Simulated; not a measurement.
The polonium ion Po2+, 82 electrons, occupied as [Xe] 4f14 5d10 6s1.5 6p2.5 (fractional occupations, a model configuration).

All-electron calculation, scalar-relativistic Kohn-Sham, PBE, spin-unpolarised, spherical densities, finite nucleus; Fermi nuclear charge, rms radius 5.5628 fm. Program: a radial shooting solver on a logarithmic mesh with Libxc functionals.

Energy parts (Ry):
part                        energy
total                  -44368.4857
kinetic                 50466.0732
electron-nucleus      -110889.5869
Hartree                 16859.2498
exchange-correlation     -804.2218

Orbitals (lengths in bohr, moments of r in powers of bohr; <r^-3> diverges for s and p1/2):
| orbital | occ. | eigenvalue (Ry) | <r^2> | <1/r> | <r^-3> | <r> |
|---|---|---|---|---|---|---|
| 1s | 2 | -6852.283 | 0.0003356 | 105.2 | - | 0.01554 |
| 2s | 2 | -1238.004 | 0.005075 | 24.73 | - | 0.06539 |
| 2p | 6 | -1056.691 | 0.004359 | 21.54 | 32570 | 0.05968 |
| 3s | 2 | -301.5538 | 0.03258 | 9.161 | - | 0.1687 |
| 3p | 6 | -249.9049 | 0.03395 | 8.241 | 7625 | 0.1711 |
| 3d | 10 | -198.7122 | 0.02815 | 7.718 | 911.3 | 0.1551 |
| 4s | 2 | -71.22023 | 0.1545 | 3.958 | - | 0.3701 |
| 4p | 6 | -54.29230 | 0.1775 | 3.546 | 1901 | 0.3954 |
| 4d | 10 | -35.15492 | 0.1979 | 3.193 | 202.3 | 0.4143 |
| 4f | 14 | -14.14807 | 0.2190 | 2.814 | 42.13 | 0.4289 |
| 5s | 2 | -14.03922 | 0.7332 | 1.692 | - | 0.8094 |
| 5p | 6 | -9.21960 | 0.9530 | 1.454 | 375.0 | 0.9202 |
| 5d | 10 | -3.84406 | 1.562 | 1.124 | 27.77 | 1.166 |
| 6s | 1.5 | -2.53405 | 4.322 | 0.6547 | - | 1.965 |
| 6p | 2.5 | -1.58518 | 6.823 | 0.5131 | 44.84 | 2.463 |

The highest occupied level is 6p at -21.568 eV. Summed over all electrons, <r^2> = 53.35 bohr^2, which gives a Langevin (diamagnetic) susceptibility term of -42.3 x 10^-6 cm^3/mol. The density falls to 0.001 e/bohr^3 at r = 4.07 bohr.

Time and hardware: the run behind this took 0.2 s of wall time on one thread (processor not recorded).
